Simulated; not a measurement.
Al2+, 11 electrons, occupied as [Ne] 3s1.

Method: Dirac Kohn-Sham, BLYP, spin-unpolarised, spherical densities, point nucleus; speed of light set to 116.481 atomic units (0.85 times the physical value, a model run); computed with a radial shooting solver on a logarithmic mesh with Libxc functionals.

Energy parts (eV):
total: -6587.892
kinetic: 6613.146
electron-nucleus: -15543.504
Hartree: 2836.544
exchange-correlation: -494.078

Orbitals (lengths in bohr, moments of r in powers of bohr; r(max) is where P^2 peaks):
orbital  occ.  eigenvalue (eV)   r(max)
1s1/2       2        -1534.712  0.07821
2s1/2       2        -128.7479   0.4954
2p1/2       2         -90.6564   0.4252
2p3/2       4         -90.0381   0.4274
3s1/2       1         -23.8598    1.892

The highest occupied level is 3s1/2 at -23.860 eV. The density falls to 0.001 e/bohr^3 at r = 3.37 bohr.

Time and hardware: the run behind this took 0.07 s (wall time) on one thread (processor not recorded).
